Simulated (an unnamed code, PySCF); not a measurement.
C₄H₉O, SMILES C(C)CC[O], multiplicity 2. Atoms are numbered in the order given.

```xyz
14

C      2.3584    -0.1290     0.0181
C      0.8924    -0.4794    -0.2327
C     -0.0474     0.7225    -0.1228
C     -1.5253     0.3348    -0.2457
O     -1.9684    -0.5835     0.6592
H      2.7211     0.6205    -0.7050
H      2.4984     0.2897     1.0283
H      3.0029    -1.0178    -0.0686
H      0.5554    -1.2426     0.4886
H      0.7843    -0.9334    -1.2349
H      0.0978     1.2216     0.8518
H      0.1878     1.4740    -0.8978
H     -2.1935     1.2264    -0.2597
H     -1.7102    -0.1469    -1.2400
```
Charge 0, spin multiplicity 2.

The structure is a stationary point at TPSSh-D3(BJ)/def2-SVP. The isomer is the one that the SMILES or the coordinates give; other isomers of the formula were not compared. Other conformers were not sampled.

Two levels are set side by side: PBE-D3(BJ)/def2-SVP (unnamed code) and TPSSh-D3(BJ)/def2-SVP (PySCF). Each level has its own optimised geometry; the coordinates shown are those of the second. Frequencies come from the Hessian of PySCF at each geometry. Differences are taken from unrounded values.

```csv
quantity,TPSSh-D3(BJ),PBE-D3(BJ),PBE-D3(BJ) minus TPSSh-D3(BJ)
mean bond length (Å),1.224,1.230,0.006
bond C1–C2 (Å),1.528,1.528,0.000
bond C2–C3 (Å),1.530,1.531,0.001
bond C3–C4 (Å),1.533,1.535,0.002
bond C4–O5 (Å),1.363,1.346,-0.017
bond C1–H6 (Å),1.103,1.110,0.008
bond C1–H7 (Å),1.103,1.110,0.008
bond C1–H8 (Å),1.101,1.109,0.007
bond C2–H9 (Å),1.103,1.111,0.009
bond C2–H10 (Å),1.105,1.114,0.008
bond C3–H11 (Å),1.105,1.113,0.008
bond C3–H12 (Å),1.105,1.113,0.008
bond C4–H13 (Å),1.114,1.131,0.017
bond C4–H14 (Å),1.120,1.136,0.016
highest harmonic wavenumber (cm⁻¹),3113,3058,-55
mean harmonic wavenumber (cm⁻¹),1489,1440,-50
zero-point energy (kcal/mol),76.65,74.08,-2.57
```

GGA bonds tend to be longer and softer than those of functionals with exact exchange. Differences between two approximate levels are no errors against the true value.
